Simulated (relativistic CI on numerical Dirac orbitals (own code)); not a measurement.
Computed by Dirac-Coulomb-Breit CI, separate exchange-only KLI orbitals for each configuration, QED by a radiative potential, valence Slater integrals scaled by 0.85, P86 correlation energy added to each configuration (own radial code, finite nucleus).

Configurations in the expansion (outside the closed core [Xe] 4f14 5d10 6s2): 5f2 6p6, 5f 6p6 6d, 5f 6p6 7s, 5f 6p6 7p, 5f 6p6 5g, 6p6 6d 7p, 5f2 6p5 6d, 5f 6p6 8s, 5f 6p6 7d, 6p6 6d 6f, 6p6 7s 7p, 5f 6p6 6f, 5f 6p6 8p, 5f 6p6 9s, 5f 6p6 8d, 5f 6p6 7f, 5f 6p6 9p, 5f3 6p5, 5f2 6p5 6f, 5f2 6p5 7s, 6p6 6f 7s, 6p6 5g 6f, 6p6 6d2, 6p5 6d3, 6p6 6d 7s, 6p5 6d2 7s, 6p6 7s2, 6p5 6d 7s2, 6p6 6f2, 6p5 6d 6f2, 6p6 5g 6d, 6p5 5g 6d2, 6p6 5g2, 6p5 5g2 6d, 6p6 7p2, 6p5 6d 7p2. Double excitations out of closed p, d and f shells are left out; levels of such configurations are missing from the list, as are those of other unlisted configurations, and high levels can miss mixing partners. These lack a partner that the ground configuration has and come out too high: 5f2 6p5 6f, 5f2 6p5 7s.

For a near-neutral ion this model can misplace configurations by up to about 10,000 cm⁻¹ (more where the count of f electrons changes) and terms by 10 to 25 % of their spread. Rates follow the energies as ν³ (E1, M1) or ν⁵ (E2), so they and the lifetimes can be off by large factors. The fine structure of a lone outer electron comes out too small, for d and f at times inverted, and misplaced configurations move strength between like terms.

Outline of the computed level scheme of Pa IV. Lowest level of each configuration: 5f2 6p6 3H_4 at 0.0000 eV; 5f 6p6 6d 3H°_4 at 1.6309 eV; 5f 6p6 7s 3F°_2 at 4.2627 eV; 6p6 6d2 3F_2 at 6.5870 eV.

Rates of lines that live on the mixing of spin multiplicities can be off by large factors.

LS names give the leading component of a level, which can be under half, so a name can repeat, a term be missing and a line seem to break the LS rules.

Run time: the calculation behind this took 8.9 s of wall time on one thread of Arm Neoverse V2. The host was shared with other jobs, which can slow a run.
